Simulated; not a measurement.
H4Si2, charge -2, singlet, geometry from GFN2-xTB of the parent state (a state made from the parent by changing its charge) (a gas-phase anion, which may not be bound at this level); the program with PBE0/pcseg-1.

The program was given this input:
Input:
```yaml
crystal:
  periodic: [false, false, false]
  atoms:
    - {symbol: Si, position_ang: [0.02696633, 0.95926821, 0.75276090]}
    - {symbol: H, position_ang: [-0.50192017, 2.08128097, -0.05037029]}
    - {symbol: Si, position_ang: [0.00177174, -0.80446006, -0.55801974]}
    - {symbol: H, position_ang: [0.83980489, -0.89893918, -1.80874320]}
    - {symbol: H, position_ang: [-1.27554771, -1.39203457, -1.10459660]}
    - {symbol: H, position_ang: [0.53533006, -1.95762121, 0.23733386]}
basis:
  gaussian:
    orbitals: pcseg-1.json
hamiltonian:
  xc: pbe0
total_charge: -2
```
The basis file holds pcseg-1 in the JSON format of the Basis Set Exchange.

It wrote (shortened):

```
Functional definition: PBE0
542 factors; integrals over basis functions are off by at most 1.1e-3 eV
mean field evaluation 1: about -15805.6851 eV, gradient 1.8e1 eV
mean field evaluation 2: about -15803.8469 eV, gradient 2.7e1 eV
mean field evaluation 4: about -15807.2778 eV, gradient 1.3e0 eV
mean field evaluation 8: about -15807.3500 eV, gradient 3.0e-2 eV
mean field evaluation 16: about -15807.3500 eV, gradient 1.9e-5 eV
mean field -15807.34995853 eV, -580.9093963692 hartree, gradient 1.9e-5 eV, S^2 0.000000; 0 other end points of the search recorded, 0 dependent functions left out
reference -15807.34998740 eV, -580.9093974303 hartree; 17, 17 occupied and 39, 39 virtual orbitals, 542 factors
Total energy: -15807.34998740 eV, -580.9093974303 hartree
```
